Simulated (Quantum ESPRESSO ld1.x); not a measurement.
The numbers below are computed, except where a source is named.
All-electron atom: Pu LXXVII in [Ar]. Code: ld1.x of Quantum ESPRESSO 7.5. Model: Dirac Kohn-Sham, relativistic LDA (MacDonald-Vosko exchange, VWN5 correlation), spin-unpolarised, spherical densities, point nucleus.

Spin-orbit splittings of the eigenvalues, e(l+1/2) - e(l-1/2), with zeta = 2 splitting/(2l+1) and mean radii in bohr:

| shell | occ. | splitting (eV) | zeta (eV) | <r> j=l-1/2 | <r> j=l+1/2 |
|---|---|---|---|---|---|
| 2p | 6 | 4259 | 2839 | 0.04402 | 0.05420 |
| 3p | 6 | ? | ? | 0.1258 | 0.1414 |

Estimate the 3p splitting.

Answer. 1140 eV (zeta = 759.9 eV).

The run behind this took 0.6 s (wall time) on one thread (processor not recorded).
